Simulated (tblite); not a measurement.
Computed with GFN2-xTB (tblite): harmonic, unscaled wavenumbers at the GFN2-xTB geometry, gas phase. This tight-binding method is rough: wavenumbers can miss measured ones by several per cent, in bad cases by 10 to 20. Modes of hydrogen on silicon can be 10 to 20 % off. One conformer each. Open shells enter through the occupations alone, without spin polarisation, and single modes of such species can be off by tens of per cent. Thermal functions are those of the rigid rotor and harmonic oscillator, without mixing of conformers.

Question: Order these by their heat capacity Cp at 298.15 K, highest first (J/(mol K)).
A. `F[C]1CCC[C@@H]1F` [radical]
B. `F[CH]/C(F)=C/[SiH3]` [radical]
C. `[H]/[C-]=[C]/C#CC1=NC=NO1` [radical]
D. `C1C[C@@H](F)[C@H]([CH]1)F` [radical]
E. `N#CC1=NC=C[N]1` [radical]
F. `O=C1[C]=C(F)OC=C1` [radical]

Answer: C (130.0), B (123.3), D (111.5), A (109.7), F (103.9), E (91.8).

```tsv
SMILES	atoms	mass (u)	symmetry number	modes under 300 cm⁻¹	ZPE (kJ/mol)	S translation (J/(mol K))	S rotation	S vibration	S spin	S	Cp
[H]/[C-]=[C]/C#Cc1ncno1	11	118.02	1	6	158.1	168.4	119.9	91.0	5.8	385.0	130.0
F[CH]/C(F)=C/[SiH3]	11	107.01	1	5	167.6	167.1	116.5	84.9	5.8	374.2	123.3
F[C@@H]1CC[CH][C@@H]1F	14	105.05	1	3	281.6	166.9	113.7	59.1	5.8	345.4	111.5
F[C]1CCC[C@@H]1F	14	105.05	1	3	285.4	166.9	114.6	60.9	5.8	348.2	109.7
O=c1[c]c(F)occ1	10	113.00	1	2	149.5	167.8	116.5	48.9	5.8	339.1	103.9
N#CC1=NC=C[N]1	9	92.02	2	2	139.9	165.3	105.4	40.9	5.8	317.3	91.8
```

Entropies and Cp are for 298.15 K and 1 bar.

Run times: 6 timed runs behind this (GFN2-xTB harmonic vibrations; inputs of 9 to 14 atoms) needed 0.14 to 0.48 s of wall time each (median 0.26 s), on one thread of various Arm Neoverse processors. The hosts were shared with other jobs, which can slow a run.
